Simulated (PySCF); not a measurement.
Computed shifts of a molecule C5H6O2, KT2/pcSseg-1 (PySCF), GIAO, gas phase, equivalent atoms averaged, in ppm (number of nuclei): ¹³C: 196.9 (1), 160.3 (1), 107.5 (1), 96.9 (1), 25.0 (1). ¹H: 7.39 (1), 5.98 (1), 5.66 (1), 2.50 (3). References: ¹³C against TMS (σ = 185.1 ppm); ¹⁷O against H2O (σ = 330.4 ppm); ¹H against TMS (σ = 31.47 ppm), references at their B3LYP-D3(BJ)/def2-TZVP geometries, non-relativistic. Geometry optimised at PBE0-D3(BJ)/def2-SVP. One conformer was computed; it need not be the lowest.

Task: Identify the compound among the candidates.
(A) C#CCC(=O)OC
(B) C=C=CCC(=O)O
(C) CC(=O)[C@H]1C=CO1
(D) CC1=COC(=O)C1

Result: C, CC(=O)[C@H]1C=CO1
